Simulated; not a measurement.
Reactions of CH$_{3}$F$_{2}$In, SMILES `[CH3][In]([F])[F]`.

Gas-phase electronic energies from the program, PBE0-D4/def2-TZVP geometries. CCSD(T)/CBS is the MP2 limit (def2-TZVPP, def2-QZVPP) plus CCSD(T) − MP2 in def2-TZVPP, frozen cores. This one scheme is used for every species. DFT in def2-TZVPP. Elements past krypton have def2 core potentials. For Ga, I, In, K, Se outer-core shells are correlated without core-valence functions, which leaves a few kJ/mol of doubt a bond. Scalar relativity is left out up to krypton. One conformer a species, not always the lowest.

| reaction | CCSD(T)/CBS(def2) (kJ/mol) |
| --- | --- |
| `[CH3][In]([F])[F]` + `CS[SiH](F)[SiH3]` → `C[S][In]([F])[F]` + `C[SiH](F)[SiH3]` | -15 |
| `[CH3][In]([F])[F]` + `[SH][InH2]` → `C[S][InH2]` + `[F][InH][F]` | 60 |
| `[CH3][In]([F])[F]` + `O=C=NB(Cl)Cl` → `O=C=[N][In]([F])[F]` + `CB(Cl)Cl` | 41 |
| `[CH3][In]([F])[F]` + `C[Se][GaH][F]` → `C[Se][In]([F])[F]` + `[CH3][GaH][F]` | 4 |
| `[CH3][In]([F])[F]` + ethanol → `CC[O][In]([F])[F]` + CH₄ | ? |
| `[CH3][In]([F])[F]` + H₂Se → `[F][In]([F])[SeH]` + CH₄ | -112 |
| `[CH3][In]([F])[F]` + CH₃OH → `C[O][In]([CH3])[F]` + H–F | 28 |
| `[CH3][In]([F])[F]` + HI → `[F][In]([F])[I]` + CH₄ | ? |
| `[CH3][In]([F])[F]` + `[OH][K]` → `C[O][K]` + `[F][InH][F]` | ? |

Fill in the missing values. (An estimate is asked.)

The program gave: `[CH3][In]([F])[F]` + ethanol → `CC[O][In]([F])[F]` + CH₄: -19.0 kJ/mol; `[CH3][In]([F])[F]` + HI → `[F][In]([F])[I]` + CH₄: -139.8 kJ/mol; `[CH3][In]([F])[F]` + `[OH][K]` → `C[O][K]` + `[F][InH][F]`: +95.6 kJ/mol.

Largest T1 diagnostic: 0.018, for `O=C=[N][In]([F])[F]`.

Wall times of runs on species here (2 to 12 atoms): PBE0-D4/def2-TZVPP single point (25 runs), 0.15 to 8 s each; MP2/def2-QZVPP single point (17 runs), 4.4 to 42 s each; PBE0-D4/def2-TZVP relaxation (25 runs), 0.76 s to 2 min each; PBE0-D4/def2-TZVP vibrational analysis (24 runs), 1.2 s to 3.7 min each. They ran on 2 to 4 threads of various AMD EPYC, Arm Neoverse and Intel Xeon processors (where recorded). Some hosts were shared with other jobs. The program was a development build.
